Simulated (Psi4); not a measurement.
BaF2 (SMILES [F][Ba][F]), singlet, geometry from GFN2-xTB (such geometries of metal compounds can be far from the true shape) (core potentials on Ba).

Input for Psi4:
```
memory 2 GB

molecule {
0 1
  Ba    0.18650156    0.20127267    0.18654445
  F    -0.80048008    0.58592680   -1.66796607
  F    -0.35997410   -1.83829010    0.50724504
}

set basis def2-svpd

energy('scf')
print_variables()
```

**Question.** Estimate the dipole moment that Psi4 with HF/def2-SVPD returns for this input.

**Answer.** 8.50 D

**Question.** What total energy does HF/def2-SVPD give?

**Answer.** -223.9580 Eh

**Question.** Predict the number of basis functions from HF/def2-SVPD.

**Answer.** 79
